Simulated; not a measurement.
Reactions of CH6BBrSi (`B[SiH2]CBr`).

Program: an electronic-structure code. Geometries: PBE0-D4/def2-TZVP. ΔE: electronic, gas phase. CBS: MP2 limit from def2 TZ/QZ plus the TZ coupled-cluster correction, frozen cores. This one scheme is used for every species. DFT in def2-TZVPP. Elements past krypton have def2 core potentials. For Br, In, Sb outer-core shells are correlated without core-valence functions, which leaves a few kJ/mol of doubt a bond. Scalar relativity is left out up to krypton. Each species was taken in one conformer, which may not be the lowest. Close contacts that the SMILES don't draw, and that count in the energies: H···B 1.38 Å in `B[SiH2][SbH][CH3]`.

```tsv
reaction	r2SCAN-D4 (kJ/mol)	PBE0-D4 (kJ/mol)	CCSD(T)/CBS(def2) (kJ/mol)
`B[SiH2]CBr` + `N[SiH2]F` → `B[SiH2]N[SiH2]F` + `CBr`	-57	-52	-52
`B[SiH2]CBr` + CH₃OH → `B[SiH2]OC` + `CBr`	-95	-88	-92
`B[SiH2]CBr` + `[InH3]` → `B[SiH2][CH2][InH2]` + HBr	-57	-55	-66
`B[SiH2]CBr` + `[CH3][SbH2]` → `B[SiH2][SbH][CH3]` + `CBr`	-106	-109	-91
`B[SiH2]CBr` + `B[SiH2]C` → `B[SiH2]B[SiH2]C` + `CBr`	-21	-21	-10
```

Largest T1 diagnostic: 0.015, for `B[SiH2]B[SiH2]C`.

Wall times of runs on species here (2 to 15 atoms): PBE0-D4/def2-TZVPP single point (13 runs), 0.5 to 3.6 s each; PBE0-D4/def2-TZVP vibrational analysis (10 runs), 3.5 s to 3.1 min each. They ran on 2 to 4 threads of various AMD EPYC and Arm Neoverse processors (where recorded). Some hosts were shared with other jobs. The program was a development build.
